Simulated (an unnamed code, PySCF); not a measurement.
C3H10AlClSi, singlet, at a GFN2-xTB geometry (such geometries of metal compounds can be far from the true shape), with bond 15-6 at 1.4 times its length. Base run: CASSCF(4,5)/STO-3G (PySCF).

The PySCF input:
```python
from pyscf import gto, scf, mcscf
import numpy

mol = gto.M(
    atom='''
Si    1.760012   -0.314784   -0.723570
Cl    0.943084    0.246927    1.161034
C     0.151297   -0.458265   -1.669101
Al   -1.066026    0.056576   -0.061416
C    -1.664801    1.955630   -0.097423
C    -1.902555   -1.513619    0.833536
H     2.676694    0.789120   -0.996537
H     2.518846   -1.514156   -0.378462
H     0.021982   -1.463384   -2.079013
H     0.137058    0.215779   -2.529610
H    -2.579319    2.087000   -0.684582
H    -0.927932    2.647092   -0.523445
H    -1.897261    2.337625    0.903688
H    -1.274691   -2.412716    0.834334
H    -2.245361   -1.232169    2.303074
H    -2.845876   -1.802527    0.359157
''',
    basis='sto-3g',
    charge=0,
    spin=0,
    verbose=3,
)

mf = scf.RHF(mol)
mf.kernel()
mc = mcscf.CASSCF(mf, 5, 4)
mc.fix_spin_(ss=0.0)
mc.kernel()
occ = numpy.linalg.eigvalsh(mc.fcisolver.make_rdm1(mc.ci, mc.ncas, mc.nelecas))[::-1]
ss = mc.fcisolver.spin_square(mc.ci, mc.ncas, mc.nelecas)[0]
print('natural occupations', occ.round(4), ' <S^2>', round(ss, 4))
```

Programs used: unnamed code, PySCF; a row that names a program was run with it.

Variants of this job, named by their change:

```tsv
change	ΔE vs base (mEh)	natural occupations	<S^2> of the state
base	0.000	1.98 1.91 0.09 0.02 0.00	0.00
state_average = 2 states	26.998	-	-
fix_spin_ = off	0.000	1.98 1.91 0.09 0.02 0.00	0.00
active space = 6 electrons, 6 orbitals	-16.456	1.98 1.98 1.91 0.09 0.02 0.02	0.00
conv_tol = 1e-5	0.053	1.98 1.91 0.09 0.02 0.00	0.00
active space = 6 electrons, 4 orbitals	…	…	0.00
code = unnamed; correction = SC-NEVPT2, all electrons	…	-	-
orbitals = fixed (CASCI)	51.717	2.00 2.00 0.00 0.00 0.00	0.00
active space = 8 electrons, 7 orbitals	-15.776	2.00 1.98 1.98 1.91 0.09 0.03 0.02	0.00
active space = 2 electrons, 2 orbitals	…	…	0.00
orbitals = fixed (CASCI); correction = SC-NEVPT2	-204.1	2.00 2.00 0.00 0.00 0.00	0.00
```

Question: Fill in the missing entries.

Answer: 
- active space = 6 electrons, 4 orbitals, ΔE vs base (mEh): 47.119
- active space = 6 electrons, 4 orbitals, natural occupations: 2.00 2.00 1.99 0.01
- code = unnamed; correction = SC-NEVPT2, all electrons, ΔE vs base (mEh): -219.0
- active space = 2 electrons, 2 orbitals, ΔE vs base (mEh): 42.747
- active space = 2 electrons, 2 orbitals, natural occupations: 1.98 0.02

Active orbitals are taken around the Fermi level unless the row says otherwise; CASSCF can end in different local minima, and two programs can end on different orbitals. The (2,2) and (6,4) runs ended in such higher local minima, which leave the stretched C–H bond uncorrelated: neither has the base run's 1.91/0.09 pair, and (6,4) lies above the smaller (2,2) space. State-averaged rows give the lowest state.

The unnamed code warned in this series: other orbitals give a lower active-space energy.
